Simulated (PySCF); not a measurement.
Isomers of CH3BO2. Isolated molecules, 0 K electronic values unless said otherwise. One relaxed conformer stands for each flexible species; it need not be the lowest. Strings in code marks are SMILES.

All values below come from TPSSh-D3(BJ)/def2-TZVP // B3LYP-D3(BJ)/def2-TZVP in PySCF 2.14.0. Excitations are Tamm–Dancoff values on a coarser integration grid. The basis has no diffuse functions, so Rydberg states are missing or too high.

```csv
species,S1 oscillator strength,S1 excitation (TDA) (eV),HOMO (eV)
`O(C)B=O`,(withheld),7.23,-8.05
`BOC=O` (B–O–C–O torsion 29°),0.002,5.18,-7.90
`OC(=B)O`,(withheld),2.21,-5.25
`C(B)(O)=O`,0.048,(withheld),-7.42
```

### Question
Fill in the missing entries.

### Answer

- `O(C)B=O`, S1 oscillator strength: 0.022
- `OC(=B)O`, S1 oscillator strength: 0.000
- `C(B)(O)=O`, S1 excitation (TDA) (eV): 4.84
